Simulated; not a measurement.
Consider the ligand exchange at the Si–Cl bond: `C=C[Si](F)(F)Cl` + H–F → `C=C[Si](F)(F)F` + HCl.

Gas-phase electronic energies from the program, PBE0-D4/def2-TZVP geometries. CBS: MP2 limit from def2 TZ/QZ plus the TZ coupled-cluster correction, frozen cores. This one scheme is used for every species. DFT in def2-TZVPP. One conformer a species, not always the lowest.

| level | ΔE (kcal/mol) |
| --- | --- |
| BLYP-D4 | -12.5 |
| r2SCAN-D4 | -12.8 |
| PBE0-D4 | -10.9 |
| PBE0 | -11.7 |

Q: What does CCSD(T)/CBS give? (Best estimate.)

A: the program gave: -12.4 kcal/mol. The listed levels differ from it by -0.1, -0.4, 1.5, 0.7 kcal/mol.

Largest T1 diagnostic among the species: 0.012.

From BLYP to BHLYP (50 % exact exchange), in def2-TZVPP and without D4, ΔE moves by −0.8 kcal/mol. Leaving LDA and LC-ωPBE aside and taking each functional with its dispersion term where it has one, the values, not all of them listed here, spread over 4.7 kcal/mol, from CAM-B3LYP-D4 to revPBE-D4.

CCSD(T)/CBS has its own doubt, a few kJ/mol and more with outer-core shells, so smaller differences from it don't rank the levels.

Wall-clock times of runs on species here (2 to 9 atoms): revPBE-D4/def2-TZVPP single point (4 runs), 0.15 to 1.9 s each; PBE0-D4/def2-TZVP vibrational analysis (4 runs), 1.2 s to 2.5 min each. They ran on 2 to 4 threads of Intel Xeon Platinum 8259CL (where recorded). Some hosts were shared with other jobs. The program was a development build.
